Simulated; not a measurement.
Results at the PBE0-D4/def2-TZVP geometry: LUMO energy (PBE/def2-TZVPP) 0.29 eV; size of the dipole moment (ωB97M-V/def2-TZVPP) 1.39 D; HOMO energy (PBE0/def2-TZVPP) -6.52 eV.

Each molecule was computed in one conformer, which needn't be the lowest.

(1) Which molecule gave them?
A. `F[B]([AlH2])[SiH3]`
B. `CN[SiH](N)N`
C. `O[C]1=[C](Cl)[Al]1[F]`
D. `[CH3][AlH][S][GeH3]`

Answers

(1) B. The others give `F[B]([AlH2])[SiH3]`: -3.02, 0.09, -6.83; `[CH3][AlH][S][GeH3]`: -1.78, 1.80, -7.49; `O[C]1=[C](Cl)[Al]1[F]`: -2.30, 0.18, -7.26.

Wall-clock times of runs on species here: PBE0-D4/def2-TZVP vibrational analysis (3 runs), 1.8 to 2.2 min each. They ran on 2 to 4 threads of Arm Neoverse V1 (where recorded). Some shared hosts; development build.
